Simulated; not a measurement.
# Molecular dynamics of CH$_{2}$AlNO

Input:

```yaml
crystal:
  periodic: [false, false, false]
  atoms:
    - { symbol: "N", position_ang: [1.121443, -0.898106, -1.103697] }
    - { symbol: C, position_ang: [0.376368, -0.321778, -0.276782] }
    - { symbol: O, position_ang: [0.28844, -0.530272, 1.110317] }
    - { symbol: Al, position_ang: [-0.927715, 0.791049, 0.689916] }
    - { symbol: H, position_ang: [1.053631, -0.620731, -2.079555] }
    - { symbol: H, position_ang: [-1.912166, 1.579838, 1.659801] }
basis:
  gaussian: { orbitals: "6-31G" }
hamiltonian:
  xc: r2scanh
md:
  timestep: 1.0
  n_steps: 150
  ensemble: nvt_langevin
  temperature: 500.0
  initial_velocities: maxwell_boltzmann
  seed: 130211
  friction: 0.005
scf:
  lower_state_search: "off"
```

Launched with:

```bash
$ dft run input.yaml --threads 1 --pin off --max-ram 2048MiB --backend cpu --events-out ev --progress --plain --runs-dir out
```

It starts from a relaxed structure.

Output, in part (one step line in 6, the closing report, with atoms numbered from 0):

```
md step     0: t =     0.00 fs  T =   416.7 K  F+E_penalty+E_count = -11195.90518725 eV  E_kin = 0.323150 eV  (14 SCF iters)
md step     6: t =     6.00 fs  T =   250.5 K  F+E_penalty+E_count = -11195.84540445 eV  E_kin = 0.194258 eV  (21 SCF iters)
md step    12: t =    12.00 fs  T =   235.4 K  F+E_penalty+E_count = -11195.82302917 eV  E_kin = 0.182529 eV  (21 SCF iters)
md step    18: t =    18.00 fs  T =   314.6 K  F+E_penalty+E_count = -11195.85854917 eV  E_kin = 0.244027 eV  (21 SCF iters)
md step    24: t =    24.00 fs  T =   309.7 K  F+E_penalty+E_count = -11195.82924857 eV  E_kin = 0.240166 eV  (22 SCF iters)
md step    30: t =    30.00 fs  T =   305.3 K  F+E_penalty+E_count = -11195.79380502 eV  E_kin = 0.236795 eV  (21 SCF iters)
md step    36: t =    36.00 fs  T =   463.5 K  F+E_penalty+E_count = -11195.85760877 eV  E_kin = 0.359503 eV  (21 SCF iters)
md step    42: t =    42.00 fs  T =   490.0 K  F+E_penalty+E_count = -11195.84012928 eV  E_kin = 0.379991 eV  (21 SCF iters)
md step    48: t =    48.00 fs  T =   435.2 K  F+E_penalty+E_count = -11195.80400131 eV  E_kin = 0.337490 eV  (21 SCF iters)
md step    54: t =    54.00 fs  T =   461.3 K  F+E_penalty+E_count = -11195.86368570 eV  E_kin = 0.357769 eV  (21 SCF iters)
md step    60: t =    60.00 fs  T =   447.1 K  F+E_penalty+E_count = -11195.83305307 eV  E_kin = 0.346715 eV  (16 SCF iters)
md step    66: t =    66.00 fs  T =   391.6 K  F+E_penalty+E_count = -11195.82630147 eV  E_kin = 0.303678 eV  (22 SCF iters)
md step    72: t =    72.00 fs  T =   459.1 K  F+E_penalty+E_count = -11195.84158361 eV  E_kin = 0.356022 eV  (22 SCF iters)
md step    78: t =    78.00 fs  T =   441.5 K  F+E_penalty+E_count = -11195.81031976 eV  E_kin = 0.342404 eV  (16 SCF iters)
md step    84: t =    84.00 fs  T =   489.7 K  F+E_penalty+E_count = -11195.82770049 eV  E_kin = 0.379770 eV  (21 SCF iters)
md step    90: t =    90.00 fs  T =   565.9 K  F+E_penalty+E_count = -11195.84237024 eV  E_kin = 0.438865 eV  (21 SCF iters)
md step    96: t =    96.00 fs  T =   558.6 K  F+E_penalty+E_count = -11195.80291147 eV  E_kin = 0.433240 eV  (21 SCF iters)
md step   102: t =   102.00 fs  T =   628.5 K  F+E_penalty+E_count = -11195.78074245 eV  E_kin = 0.487476 eV  (21 SCF iters)
md step   108: t =   108.00 fs  T =   594.8 K  F+E_penalty+E_count = -11195.75986884 eV  E_kin = 0.461313 eV  (22 SCF iters)
md step   114: t =   114.00 fs  T =   723.5 K  F+E_penalty+E_count = -11195.81431587 eV  E_kin = 0.561133 eV  (21 SCF iters)
md step   120: t =   120.00 fs  T =   773.3 K  F+E_penalty+E_count = -11195.84430170 eV  E_kin = 0.599718 eV  (22 SCF iters)
md step   126: t =   126.00 fs  T =   587.7 K  F+E_penalty+E_count = -11195.76690470 eV  E_kin = 0.455759 eV  (22 SCF iters)
md step   132: t =   132.00 fs  T =   509.4 K  F+E_penalty+E_count = -11195.72620408 eV  E_kin = 0.395108 eV  (22 SCF iters)
md step   138: t =   138.00 fs  T =   614.7 K  F+E_penalty+E_count = -11195.80349357 eV  E_kin = 0.476714 eV  (22 SCF iters)
md step   144: t =   144.00 fs  T =   627.6 K  F+E_penalty+E_count = -11195.76256033 eV  E_kin = 0.486779 eV  (22 SCF iters)
md step   150: t =   150.00 fs  T =   562.5 K  F+E_penalty+E_count = -11195.69089690 eV  E_kin = 0.436251 eV  (21 SCF iters)
Total energy: -11195.69090808 eV, -411.4340521600 hartree
Atom 0 at     1.476315    -0.633570    -0.068012 Å, force     2.017763     0.062802    -0.329389 eV/Å
Atom 1 at     0.487659    -0.067509     0.360938 Å, force    -3.821808     1.340269     0.671684 eV/Å
Atom 2 at     0.113048     1.249187     0.723371 Å, force     1.225035    -0.458100    -0.231452 eV/Å
Atom 3 at    -1.513315     0.386199     0.692241 Å, force     0.873125    -0.760336    -0.196273 eV/Å
Atom 4 at     1.463444    -1.593107    -0.354137 Å, force     0.038116    -0.444550    -0.042225 eV/Å
Atom 5 at    -2.922683     1.057866     0.852306 Å, force    -0.332230     0.259914     0.127655 eV/Å
Dipole moment:    -0.629300    -0.466137    -0.025078 e Å
```

The run went to its last step. The mean temperature of the second half is 19 % above the set value. A run of 0.15 ps of so small a system gives no equilibrium averages. Limits of this set-up: no polarisation functions.

The same pairs are bonded in the first frame and the last. Pairs count as bonded within 1.25 times the sum of covalent radii (0.12 Å more for H–H).

Last frame:

```xyz
6
Properties=species:S:1:pos:R:3
N 1.476 -0.634 -0.068
C 0.488 -0.068 0.361
O 0.113 1.249 0.723
Al -1.513 0.386 0.692
H 1.463 -1.593 -0.354
H -2.923 1.058 0.852
```

Time of the run: 2.6 min on 1 thread of Intel(R) Xeon(R) 6975P-C (Granite Rapids), on a shared host, peak memory 0.11 GiB.
